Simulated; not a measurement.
Correlation energies from several functionals, in hartree. Species: U69+ [Ar] 3d5; Xe3+ [Kr] 4d10 5s2 5p3; Al+ [Ne] 3s2; B+ [He] 2s2. Method: non-relativistic Kohn-Sham, PBE, spin-polarised, spherical densities, point nucleus; computed with a radial shooting solver on a logarithmic mesh with Libxc functionals. Every spin shell is full or empty, so the densities are truly spherical. Functionals are evaluated on that one density, not self-consistently.

functional     U69+     Xe3+       Al+         B+
PW92        -3.0801  -5.0070  -0.93079   -0.25217
PBE         -1.2392  -2.7869  -0.42273  -0.091891
P86         -1.8758  -3.1622  -0.48060   -0.10104
AM05        -2.8492  -4.6734  -0.83760   -0.22108
TPSS        -1.2444  -2.7874  -0.42738  -0.093528
SCAN        -1.2463  -2.7831  -0.42611  -0.091128
B95         -1.9521  -3.4290  -0.49518   -0.10625
Tao-Mo      -1.1879  -2.6954  -0.38282  -0.070574

Run times: 4 timed runs behind this needed 0.14 to 0.32 s of wall time each, on one thread (processor not recorded).
